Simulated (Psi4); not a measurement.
The aim was a calculation of Cl$_{2}$, charge +1, doublet, geometry from GFN2-xTB (a state made from the parent by changing its charge; the spin is typed, not shown lowest) with MP2/def2-SVP run with Psi4.

Psi4 was given this input:
```
memory 2 GB

molecule {
1 2
Cl   -0.00000000   -0.00000000
Cl    0.00000000    0.00000000    0.98043196
}

set {
  basis def2-svp
  reference uhf
}

energy('mp2')
print_variables()
```

It wrote (shortened):

```
Traceback (most recent call last):
  File "psi4", line 375, in <module>
  File "<string>", line 15, in <module>
  File "site-packages/psi4/driver/molutil.py", line 285, in geometry
  File "site-packages/qcelemental/molparse/from_string.py", line 263, in from_string
  File "site-packages/qcelemental/molparse/from_string.py", line 243, in from_string
  File "site-packages/qcelemental/molparse/from_string.py", line 190, in parse_as_xyz_ish

qcelemental.exceptions.MoleculeFormatError: Unprocessable Molecule remnants under [psi4, xyz, xyz+, psi4+]:
1 2

Printing out the relevant lines from the Psithon --> Python processed input file:
    from psi4.driver.wrapper_database import database, db, DB_RGT, DB_RXN
    from psi4.driver.wrapper_autofrag import auto_fragments
    psi4_io = core.IOManager.shared_object()
    core.set_memory_bytes(2000000000)

--> geometry("""
    1 2
    Cl   -0.00000000   -0.00000000
    Cl    0.00000000    0.00000000    0.98043196
    """)
    core.IO.set_default_namespace("")

!------------------------------------------------------------------!
!                                                                  !
!  Unprocessable Molecule remnants under [psi4, xyz, xyz+, psi4+]: !
! 1 2                                                              !
!                                                                  !
!------------------------------------------------------------------!
```

Task: Why isn't this the intended calculation, and what should change?

Result: The z coordinate of atom 1 was lost. The program stops before any SCF cycle: `qcelemental.exceptions.MoleculeFormatError: Unprocessable Molecule remnants under [psi4, xyz, xyz+, psi4+]:`. Mend: give three coordinates.
```diff
 1 2
-Cl   -0.00000000   -0.00000000
+Cl   -0.00000000   -0.00000000   -0.98043196
```
The mended run converges to -918.53233 Eh.
